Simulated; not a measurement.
Results of a calculation; reference values are marked as such.
Q: Coulomb parameter of the 4f shell of the europium ion Eu2+ in the model configuration [Xe] 4f5 5d2, as a second difference U = [E(n + 0.25) + E(n - 0.25) - 2 E(n)] / (0.25)^2 with all orbitals relaxed. "Bare": the charge of the atom changes with n. "Screened": the 5d shell takes up the change at fixed total charge, which measures U(4f,4f) + U(5d,5d) - 2 U(4f,5d). Level of theory: scalar-relativistic Kohn-Sham, BLYP, spin-unpolarised, spherical densities, point nucleus (a radial shooting solver on a logarithmic mesh with Libxc functionals). Estimate both.

A: U(bare) = 17.755 eV, U(screened by 5d) = 5.648 eV, against the Slater integral F0(4f,4f) = 30.138 eV with frozen orbitals.

Cost: 5 timed runs behind this took 0.15 to 0.16 s of wall time each (median 0.16 s), on one thread (processor not recorded).
